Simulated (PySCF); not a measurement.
Intended: I$_{2}$In (SMILES [I][In+][I]), charge +1, singlet, geometry from GFN2-xTB (such geometries of metal compounds can be far from the true shape) (core potentials on I, In), PySCF with M06L/def2-SV(P).

PySCF was given this input:
```python
from pyscf import gto, scf, dft

mol = gto.Mole()
mol.atom = '''
    In    0.000000    0.000000    0.000000
    I    -0.000000   -0.000000   -2.718546
    I     0.000000    0.000000    2.718546
'''
mol.basis = 'def2-sv(p)'
mol.ecp = {'I': 'def2-sv(p)', 'In': 'def2-sv(p)'}
mol.charge = 1
mol.spin = 0
mol.verbose = 4
mol.build()

mf = dft.RKS(mol)
mf.functional = 'm06l'
mf.kernel()
```

Output, abridged:

```
PySCF version 2.14.0

[INPUT] verbose = 4
[INPUT] num. atoms = 3
[INPUT] num. electrons = 70
[INPUT] charge = 1
[INPUT] spin (= nelec alpha-beta = 2S) = 0
[INPUT] symmetry False subgroup None
[INPUT] Mole.unit = angstrom
[INPUT] Symbol           X                Y                Z      unit          X                Y                Z       unit  Magmom
[INPUT]  1 In     0.000000000000   0.000000000000   0.000000000000 AA    0.000000000000   0.000000000000   0.000000000000 Bohr   0.0
[INPUT]  2 I      0.000000000000   0.000000000000  -2.718546000000 AA    0.000000000000   0.000000000000  -5.137307397032 Bohr   0.0
[INPUT]  3 I      0.000000000000   0.000000000000   2.718546000000 AA    0.000000000000   0.000000000000   5.137307397032 Bohr   0.0

nuclear repulsion = 265.216755529794
number of shells = 30
number of NR pGTOs = 183
number of NR cGTOs = 78
basis = def2-sv(p)
ecp = {'I': 'def2-sv(p)', 'In': 'def2-sv(p)'}

******** <class 'pyscf.dft.rks.RKS'> ********
method = RKS
initial guess = minao
damping factor = 0
level_shift factor = 0
DIIS = <class 'pyscf.scf.diis.CDIIS'>
diis_start_cycle = 1
diis_space = 8
diis_damp = 0
SCF conv_tol = 1e-09
SCF conv_tol_grad = None
SCF max_cycles = 50
direct_scf = True
direct_scf_tol = 1e-13
XC library pyscf.dft.libxc version 7.1.2
    S. Lehtola, C. Steigemann, M. J. T. Oliveira, and M. A. L. Marques,  SoftwareX 7, 1–5 (2018)
XC functionals = LDA,VWN
    P. A. M. Dirac,  Math. Proc. Cambridge Philos. Soc. 26, 376 (1930)
    F. Bloch,  Z. Phys. 57, 545 (1929)
    S. H. Vosko, L. Wilk, and M. Nusair,  Can. J. Phys. 58, 1200 (1980)
radial grids:
    Treutler-Ahlrichs [JCP 102, 346 (1995); DOI:10.1063/1.469408] (M4) radial grids

becke partition: Becke, JCP 88, 2547 (1988); DOI:10.1063/1.454033
pruning grids: <function nwchem_prune>
grids dens level: 3
symmetrized grids: False
atomic radii adjust function: <function treutler_atomic_radii_adjust>
small_rho_cutoff = 0
<class 'pyscf.dft.rks.RKS'> does not have attributes  functional
Set gradient conv threshold to 3.16228e-05
Initial guess from minao.
tot grids = 65792
init E= -700.967917751397
  HOMO = -1.63466928514851  LUMO = -1.54186679020232  gap/eV = 2.52528
cycle= 1 E= -780.989560298296  delta_E=  -80  |g|= 4.78  |ddm|= 17.4
  HOMO = -0.152023429015151  LUMO = -0.116990873214945  gap/eV = 0.95328
cycle= 2 E= -779.867664999476  delta_E= 1.12  |g|= 4.03  |ddm|= 11.8
  HOMO = -0.491698247725533  LUMO = -0.241439170579191  gap/eV = 6.80990
cycle= 3 E= -782.963415962841  delta_E= -3.1  |g|= 1.69  |ddm|=    7
  HOMO = -0.437348790759659  LUMO = -0.382205378665256  gap/eV = 1.50053
cycle= 4 E= -783.996549462902  delta_E= -1.03  |g|= 0.771  |ddm|= 3.98
  HOMO = -0.42170691671356  LUMO = -0.363181916083834  gap/eV = 1.59255
cycle= 5 E= -784.20732542484  delta_E= -0.211  |g|= 0.129  |ddm|= 1.35
  HOMO = -0.436423045233593  LUMO = -0.381108556897059  gap/eV = 1.50518
cycle= 6 E= -784.210677171401  delta_E= -0.00335  |g|= 0.0729  |ddm|= 0.291
  HOMO = -0.436163249999414  LUMO = -0.379731635148065  gap/eV = 1.53558
cycle= 7 E= -784.212868083418  delta_E= -0.00219  |g|= 0.00865  |ddm|= 0.12
  HOMO = -0.43499445648056  LUMO = -0.378824509759257  gap/eV = 1.52846
cycle= 8 E= -784.21289965648  delta_E= -3.16e-05  |g|= 0.00156  |ddm|= 0.0199
  HOMO = -0.435106818440309  LUMO = -0.378833751385883  gap/eV = 1.53127
cycle= 9 E= -784.212900831179  delta_E= -1.17e-06  |g|= 7.7e-05  |ddm|= 0.00321
  HOMO = -0.435116240542577  LUMO = -0.378852679815784  gap/eV = 1.53101
cycle= 10 E= -784.212900833219  delta_E= -2.04e-09  |g|= 2.82e-05  |ddm|= 0.000262
  HOMO = -0.435115835823597  LUMO = -0.378851442270485  gap/eV = 1.53103
cycle= 11 E= -784.212900833577  delta_E= -3.59e-10  |g|= 1.38e-06  |ddm|= 5.44e-05
  HOMO = -0.435116011238408  LUMO = -0.378851359718102  gap/eV = 1.53104
Extra cycle  E= -784.212900833572  delta_E= 5.46e-12  |g|= 3.27e-06  |ddm|= 7.94e-06
converged SCF energy = -784.212900833572
```

What went wrong, and how is it mended?

The functional was set on a name that is no attribute, so the default LDA ran. The run ends without an error, but with the wrong result: -784.21290 Eh against -785.83310 Eh for the correct input (1016.7 kcal/mol). Signs: functional in use LDA,VWN in place of m06l. Mend: mf.xc.
```diff
 mf = dft.RKS(mol)
-mf.functional = 'm06l'
+mf.xc = 'm06l'
 mf.kernel()
```
